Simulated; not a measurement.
Values are calculated unless marked as measured or tabulated.
Valence configurations of Es II (all share [Rn]). Code: a radial shooting solver on a logarithmic mesh with Libxc functionals. Model: scalar-relativistic Kohn-Sham, r2SCAN, spin-unpolarised, spherical densities, finite nucleus; meta-GGA in the generalised Kohn-Sham scheme; Fermi nuclear charge, rms radius 5.85 fm (estimated from 0.836 A^(1/3) + 0.57 fm). Energies are relative to 5f11 7s1; eigenvalues in eV.

valence,E (eV),e(5f),e(6d),e(7p),e(7s)
5f12,-0.387,-6.110,-,-,-
5f11 7s1,0.000,-11.308,-,-,-9.245
5f11 7s0.5 7p0.5,2.113,-12.189,-,-5.468,-9.634
5f10.5 7s1 7p0.5,3.910,-15.061,-,-5.891,-10.520
5f10 7s2,4.129,-17.190,-,-,-10.974
5f10 7s1 7p1,9.273,-18.899,-,-6.699,-11.740
5f9 6d2 7s1,16.738,-20.293,-8.773,-,-10.845
5f9 7s2 7p1,18.809,-25.208,-,-7.368,-13.340
5f8.5 6d2.5 7s1,22.944,-22.560,-9.375,-,-11.154
5f8.5 7s2 7p1.5,28.604,-29.290,-,-8.063,-14.445

NIST lists [Rn] 5f11 7s1 as the ground configuration; this level of theory puts 5f12 lower, by 0.387 eV. The energies are those of spherical spin-averaged densities, not of single terms.

Run times: 10 timed runs behind this needed 0.21 to 0.24 s of wall time each (median 0.23 s), on one thread (processor not recorded).
